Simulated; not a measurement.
Consider the redistribution: `S[SiH2]BCl` + `CC(C)S[SiH3]` → `[SiH3]S[SiH2]S` + `CC(C)BCl`.

Computed with an electronic-structure code on PBE0-D4/def2-TZVP structures; ΔE is electronic, products minus reactants. CCSD(T)/CBS adds triple-zeta CCSD(T) − MP2 to the extrapolated MP2 energy (def2 sets, frozen cores). Functionals use def2-TZVPP. B3LYP here is the variant with VWN-RPA as its local correlation; programs differ in this. One conformer a species, not always the lowest.

```json
{"level": "PBE-D4", "ΔE (kJ/mol)": "-122.4", "difference from CCSD(T)/CBS": "8.0"}
{"level": "r2SCAN-D4", "ΔE (kJ/mol)": "-131.2", "difference from CCSD(T)/CBS": "-0.8"}
{"level": "PBE0-D4", "ΔE (kJ/mol)": "-129.3", "difference from CCSD(T)/CBS": "1.1"}
{"level": "B3LYP-D4", "ΔE (kJ/mol)": "-127.1", "difference from CCSD(T)/CBS": "3.3"}
{"level": "ωB97X-V", "ΔE (kJ/mol)": "-129.8", "difference from CCSD(T)/CBS": "0.6"}
{"level": "ωB97M-V", "ΔE (kJ/mol)": "-136.4", "difference from CCSD(T)/CBS": "-6.0"}
{"level": "B2PLYP", "ΔE (kJ/mol)": "-129.5", "difference from CCSD(T)/CBS": "0.9"}
{"level": "PBE", "ΔE (kJ/mol)": "-121.3", "difference from CCSD(T)/CBS": "9.1"}
{"level": "r2SCAN", "ΔE (kJ/mol)": "-131.1", "difference from CCSD(T)/CBS": "-0.7"}
{"level": "PBE0", "ΔE (kJ/mol)": "-128.3", "difference from CCSD(T)/CBS": "2.1"}
{"level": "B3LYP", "ΔE (kJ/mol)": "-125.2", "difference from CCSD(T)/CBS": "5.2"}
{"level": "HF/def2-TZVPP", "ΔE (kJ/mol)": "-133.1", "difference from CCSD(T)/CBS": "-2.7"}
{"level": "MP2/def2-TZVPP", "ΔE (kJ/mol)": "-137.4", "difference from CCSD(T)/CBS": "-7.0"}
{"level": "SCS-MP2/def2-TZVPP", "ΔE (kJ/mol)": "-132.4", "difference from CCSD(T)/CBS": "-2.0"}
{"level": "CCSD/def2-TZVPP", "ΔE (kJ/mol)": "-130.1", "difference from CCSD(T)/CBS": "0.3"}
{"level": "CCSD(T)/def2-TZVPP", "ΔE (kJ/mol)": "-128.9", "difference from CCSD(T)/CBS": "1.5"}
{"level": "HF/def2-QZVPP", "ΔE (kJ/mol)": "-133.5", "difference from CCSD(T)/CBS": "-3.1"}
{"level": "MP2/def2-QZVPP", "ΔE (kJ/mol)": "-138.4", "difference from CCSD(T)/CBS": "-8.0"}
{"level": "SCS-MP2/def2-QZVPP", "ΔE (kJ/mol)": "-133.5", "difference from CCSD(T)/CBS": "-3.1"}
{"level": "HF/CBS(def2)", "ΔE (kJ/mol)": "-133.6", "difference from CCSD(T)/CBS": "-3.2"}
{"level": "MP2/CBS(def2)", "ΔE (kJ/mol)": "-138.9", "difference from CCSD(T)/CBS": "-8.5"}
{"level": "CCSD/CBS(def2)", "ΔE (kJ/mol)": "-131.6", "difference from CCSD(T)/CBS": "-1.2"}
{"level": "CCSD(T)/CBS", "ΔE (kJ/mol)": "-130.4", "difference from CCSD(T)/CBS": "0"}
```

Largest T1 diagnostic among the species: 0.013.

From PBE to PBE0 (25 % exact exchange), in def2-TZVPP and without D4, ΔE moves by −7.0 kJ/mol.

CCSD(T)/CBS has its own doubt, a few kJ/mol and more with outer-core shells, so smaller differences from it don't rank the levels.

Wall-clock times of runs on species here (8 to 15 atoms): PBE-D4/def2-TZVPP single point (4 runs), 1.7 to 3 s each on 2 to 4 threads, plus one NVIDIA H100 GPU for one of the runs; B3LYP-D4/def2-TZVPP single point (4 runs), 3.2 to 5.5 s each on 2 to 4 threads, plus one NVIDIA H100 GPU for one of the runs; MP2/def2-QZVPP single point (4 runs), 4 to 30 s each on 2 to 4 threads, plus one NVIDIA H100 GPU for one of the runs; PBE0-D4/def2-TZVP vibrational analysis (2 runs), 93 s to 3.2 min each on 2 to 4 threads. They ran on various AMD EPYC, Arm Neoverse and Intel Xeon processors. The hosts and some GPUs were shared, so the times are rough. The program was a development build.
